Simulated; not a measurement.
The zinc ion Zn4+, configuration [Ar] 3d8. All-electron calculation, Dirac Kohn-Sham, PBEsol, spin-unpolarised, spherical densities, point nucleus; open shells fill j = l - 1/2 first. Program: a radial shooting solver on a logarithmic mesh with Libxc functionals.

Normalised radial functions P(r) = r R(r) (large component), r in bohr:

r	3s1/2	4s1/2	4p1/2
0.002183	0.0863	0.0321	0.0008
0.002842	0.1094	0.0406	0.0013
0.003701	0.1378	0.0512	0.0020
0.004819	0.1720	0.0639	0.0031
0.006275	0.2125	0.0790	0.0049
0.008171	0.2586	0.0961	0.0077
0.01056	0.3068	0.1140	0.0120
0.01374	0.3563	0.1323	0.0188
0.0179	0.3981	0.1478	0.0292
0.0233	0.4207	0.1561	0.0447
0.03035	0.4075	0.1510	0.0669
0.03951	0.3389	0.1252	0.0972
0.05145	0.1965	0.0718	0.1357
0.067	-0.0257	-0.0112	0.1790
0.08724	-0.3059	-0.1155	0.2184
0.1136	-0.5781	-0.2155	0.2373
0.1479	-0.7296	-0.2678	0.2132
0.1926	-0.6333	-0.2233	0.1249
0.2488	-0.2397	-0.0653	-0.0252
0.324	0.3973	0.1777	-0.2135
0.4218	1.0251	0.3872	-0.3613
0.5493	1.3514	0.4178	-0.3771
0.7153	1.2485	0.1932	-0.2080
0.9314	0.8528	-0.2195	0.1159
1.213	0.4270	-0.6328	0.4829
1.579	0.1495	-0.8411	0.7398
2.056	0.0338	-0.7557	0.7689
2.677	0.0044	-0.4720	0.5710
3.486	0.0003	-0.1942	0.2905
4.54	0.0000	-0.0483	0.0944
5.911	0.0000	-0.0064	0.0176

3s1/2: eigenvalue -194.34 eV, 2 radial nodes at r = 0.0652, 0.277 bohr, <r> = 0.673 bohr, 90 % of the charge inside 1.00 bohr. 4s1/2 (empty): eigenvalue -49.199 eV, 3 radial nodes at r = 0.0649, 0.268, 0.816 bohr, <r> = 1.85 bohr, 90 % of the charge inside 2.69 bohr. 4p1/2 (empty): eigenvalue -39.163 eV, 2 radial nodes at r = 0.240, 0.855 bohr, <r> = 2.08 bohr, 90 % of the charge inside 3.03 bohr.

Cost: the run behind this took 0.05 s of wall time on one thread (processor not recorded).
